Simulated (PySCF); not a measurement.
Order these species by their calculated properties.

Each SMILES stands for a single optimised conformer of the isolated species, non-relativistic unless stated; the electronic structure was computed with PySCF and density fitting.

Dipoles, sizes and rotational constants follow the conformer. The torsions of the flexible species, by atom-mapped SMILES:
- `[CH3:1][S:2][SiH2:3][S:4][CH2:5][c:6]1[cH:7][cH:8][cH:9][o:10]1`: C1–S2–Si3–S4 42°, S2–Si3–S4–C5 162°, Si3–S4–C5–C6 52°, S4–C5–C6–C7 90°
- `[CH2:1]=[C:2]([CH3:3])[Si@@H:4]([C:5]#[N:6])[CH2:7][C@@H:8]([F:9])[SiH3:10]`: C1–C2–Si4–C5 145°, C2–Si4–C7–C8 61°, Si4–C7–C8–F9 56°
- `[CH:1]#[C:2]/[CH:3]=[CH:4]/[Si:5]1([F:6])[CH2:7][SiH2:8][CH2:9]1`: C3–C4–Si5–F6 -178°
- `[CH3:1][c:2]1[cH:3][nH:4][c:5]([C:6](=[O:7])[OH:8])[n:9]1`: N4–C5–C6–O7 0°, H–O8–C6–C5 180°
- `[CH3:1][CH2:2][N:3]([CH3:4])[N:5]([CH3:6])[CH:7]1[CH2:8][CH2:9]1`: C1–C2–N3–C4 -169°, C2–N3–N5–C6 81°, N3–N5–C7–C8 133°
- `[CH2:1]=[C:2]([S:3][CH3:4])[C:5]([CH3:6])([CH3:7])[CH2:8][C:9]#[N:10]`: C1–C2–S3–C4 -21°, C1–C2–C5–C6 -2°, C2–C5–C8–C9 -54°

The conformers of `CCCNN1CCCC1` and `C=C[Si@@H](CC)S[SiH2]N` aren't listed.

**Question.** Rank by HOMO energy, highest first (PBE0/pcSseg-1 at GFN2-xTB geometries).
A. `CCC#CCC`
B. `CCCNN1CCCC1`
C. `C=C(C)[Si@@H](C#N)C[C@@H](F)[SiH3]`
D. `CS[SiH2]SCc1ccco1`
E. `C#C/C=C/[Si]1(F)C[SiH2]C1`

**Answer.** B (-6.24 eV), D (-6.58 eV), A (-7.13 eV), E (-7.38 eV), C (-8.00 eV).

**Question.** Give the two extremes of that set in hartree.

**Answer.** `C=C(C)[Si@@H](C#N)C[C@@H](F)[SiH3]`: -0.294 Eh; `CCCNN1CCCC1`: -0.229 Eh.

**Question.** Rank by HOMO–LUMO gap, highest first (PBE0/pcSseg-1 at GFN2-xTB geometries).
A. `C(C(C)(C)C)#C`
B. `C=C[Si@@H](CC)S[SiH2]N`
C. `o1c(ccc1)CS[SiH2]SC`
D. `CCN(C)N(C)C1CC1`
E. `Cc1c[nH]c(C(=O)O)n1`
F. `CCC#CCC`

**Answer.** A (9.08 eV), F (8.45 eV), D (7.54 eV), B (6.68 eV), C (6.04 eV), E (5.73 eV).

**Question.** Rank by dipole moment, highest first (PBE0/pcSseg-1 at GFN2-xTB geometries).
A. `N#CCC(C)(C)C(=C)SC`
B. `CC1=CNC(C(=O)O)=N1`
C. `C(C#CCC)C`
D. `CCN(C)N(C)C1CC1`

**Answer.** A (2.96 D), B (2.26 D), D (1.09 D), C (0.10 D).

**Question.** By how much do the two ends of that ranking differ?

**Answer.** By 2.86 D, between `C=C(SC)C(C)(C)CC#N` and `CCC#CCC`.

**Question.** Rank by smallest rotational constant, highest first (GFN2-xTB).
A. `Cc1c[nH]c(C(=O)O)n1`
B. `C(CC)#CCC`
C. `C#CC(C)(C)C`
D. `C[S@](=O)[O-]`
E. `CCN(C)N(C)C1CC1`
F. `C#C/C=C/[Si]1(F)C[SiH2]C1`
G. `C(=C)(SC)C(CC#N)(C)C`
H. `C1=CCCCC1`

**Answer.** D (4.476 GHz), C (2.731 GHz), H (2.607 GHz), B (1.300 GHz), E (1.084 GHz), A (0.878 GHz), G (0.795 GHz), F (0.516 GHz).

Timing: 12 timed runs behind this (PBE0/pcSseg-1 NMR shielding; inputs of 7 to 25 atoms) took 5.3 s to 3.5 min of wall time each (median 56 s), on one thread of various AMD EPYC and Arm Neoverse processors (where recorded). Some hosts were shared with other jobs.
